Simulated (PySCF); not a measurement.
Level of theory: PBE-D3(BJ)/def2-TZVP // BP86-D3(BJ)/def2-SVP run with PySCF. All species are isolated molecules in the gas phase. One relaxed conformer stands for a flexible species; it need not be the lowest. 

Reference species: [Hf(OCH3)4] (neutral, multiplicity 1).

```
Property               Result
-------------------  --------
HOMO–LUMO gap         5.48 eV
coordination number         4
LUMO                 -0.52 eV
HOMO                 -6.00 eV
```

Changed species: [Hf(OH)(OCH3)3] (3 of 4 OH replaced by OCH3; the reference has 4 of 4 OH replaced by OCH3).

Task: What does the change do to the HOMO–LUMO gap, coordination number, LUMO and HOMO?

Result: the HOMO–LUMO gap falls by 0.05 eV, to 5.43 eV; the coordination number stays essentially unchanged; the LUMO falls by 0.04 eV, to -0.56 eV; the HOMO stays essentially unchanged.
